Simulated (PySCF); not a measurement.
## Structure elucidation problem

Molecular formula: C3H11ClSi3. Simulated spectra:

1H NMR (600 MHz, computed): δ 5.28 (m, 1H), 5.26 (m, 1H), 4.97 (m, 1H), 3.94 (d, 3H), 2.65 (m, 1H), 2.33 (m, 1H), 1.89 (m, 1H), 1.88 (m, 1H), 1.49 (m, 1H).

13C{1H} NMR (computed): δ 28.7 (CH2), 11.0 (CH2), 5.2 (CH).

[PySCF: geometry: GFN2-xTB; NMR shieldings at PBE0/pcSseg-1/GIAO; single conformer; averaged over atoms made equivalent by symmetry, fast rotation or ring inversion; no solvent; relativity neglected]

Shifts are taken against calculated references (same method and geometry level): TMS for 1H (31.72 ppm) and 13C (186.93 ppm).

Problem. Propose a structure and justify it.

Solution. 
- Rings plus π bonds: 1 (1 ring in the answer).
- 3 carbon signals for 3 carbons: no two carbons are equivalent.
- Carbon types of the structure: 1 × CH, 2 × CH2, leaving 6 H on heteroatoms.
- δC 28.7: sp3 CH2 in a ring; a saturated carbon with 2 carbon neighbours and no heteroatom attached.
- δC 11.0: sp3 CH2 bonded to Si; an electropositive neighbour leaves it electron-rich and shielded.
- δC 5.2: sp3 CH bonded to 2 Si; an electropositive neighbour leaves it electron-rich and shielded.
- δH 5.28, 5.26: hydrogen on a silicon bonded to Cl, Si.
- δH 4.97: hydrogen on a silicon bonded to 2 C, Si, in a 4-membered ring.
- δH 1.89, 1.49: hydrogen on an sp3 CH2 bonded to Si.
- δH 1.88: hydrogen on an sp3 CH bonded to 2 Si.

These data were computed for SMILES [SiH3][C@@H]1CC[Si@H]1[SiH2]Cl.

The shifts were computed for this structure.

Shifts are as computed. Against solution values, carbons near 30 ppm lie about +3 ppm off and those near 130 ppm about +5 ppm. Of 1211 compounds with measured shifts, 218 miss one by over three times the rms of a fit or turn the order of signals round; such compounds aren't used in these exercises. No couplings were computed; multiplicities are counted from neighbouring protons, with m where these are inequivalent, close in shift, in a saturated or five-membered ring or joined by F or P, and br s for small geminal =CH2 splittings.

The PBE0/pcSseg-1 NMR shielding run behind this (18 atoms in its input) took 81 s (wall time) on one thread of Arm Neoverse N1, with a peak memory of 0.9 GiB. The host was shared, so the time is rough.
